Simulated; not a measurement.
Species: neutral oganesson. Configuration: [Rn] 5f14 6d10 7s2 7p6 (a chosen configuration; the ground configuration is not known).

Calculated with a radial shooting solver on a logarithmic mesh with Libxc functionals: Dirac Kohn-Sham, PBEsol, spin-unpolarised, spherical densities, finite nucleus; Fermi nuclear charge, rms radius 6.14 fm (estimated from 0.836 A^(1/3) + 0.57 fm).

Energy parts (eV):
| part | energy |
|---|---|
| total | -1491997.40 |
| kinetic | 2279741.92 |
| electron-nucleus | -4270310.06 |
| Hartree | 519603.96 |
| exchange-correlation | -21033.22 |

Orbitals (lengths in bohr, moments of r in powers of bohr; <r^-3> diverges for s and p1/2):
orbital  occ.  eigenvalue (eV)  <r^-3>  small-component weight
1s1/2       2        -221484.7       -                2.36e-01
2s1/2       2        -46257.84       -                5.92e-02
2p1/2       2        -45378.61       -                6.05e-02
2p3/2       4        -30612.22   91110                4.34e-02
3s1/2       2        -12561.64       -                2.09e-02
3p1/2       2        -12069.79       -                2.11e-02
3p3/2       4        -8465.736   25440                1.60e-02
3d3/2       4        -7633.432    4628                1.60e-02
3d5/2       6        -7063.850    2923                1.50e-02
4s1/2       2        -3696.911       -                8.25e-03
4p1/2       2        -3441.623       -                8.24e-03
4p3/2       4        -2396.230    7651                6.28e-03
4d3/2       4        -1986.236    1376                6.04e-03
4d5/2       6        -1828.465   834.1                5.66e-03
4f5/2       6        -1292.792   230.8                5.30e-03
4f7/2       8        -1245.569   206.5                5.15e-03
5s1/2       2        -1021.352       -                3.24e-03
5p1/2       2        -901.6509       -                3.14e-03
5p3/2       4        -590.0125    2278                2.33e-03
5d3/2       4        -412.4161   377.5                2.08e-03
5d5/2       6        -370.2623   223.9                1.93e-03
6s1/2       2        -218.2506       -                1.06e-03
6p1/2       2        -171.1105       -                9.66e-04
5f5/2       6        -157.0488   49.38                1.51e-03
5f7/2       8        -147.2515   43.50                1.45e-03
6p3/2       4         -96.5977   516.2                6.42e-04
6d3/2       4         -39.1962   64.36                4.47e-04
6d5/2       6         -32.2272   36.32                3.95e-04
7s1/2       2         -27.0201       -                2.25e-04
7p1/2       2         -14.6756       -                1.66e-04
7p3/2       4          -5.5288   51.39                7.70e-05

The highest occupied level is 7p3/2 at -5.529 eV. The density falls to 0.001 e/bohr^3 at r = 4.85 bohr. Summed over all electrons, <r^2> = 98.49 bohr^2, which gives a Langevin (diamagnetic) susceptibility term of -78 x 10^-6 cm^3/mol.

The run behind this took 0.31 s of wall time on one thread (processor not recorded).
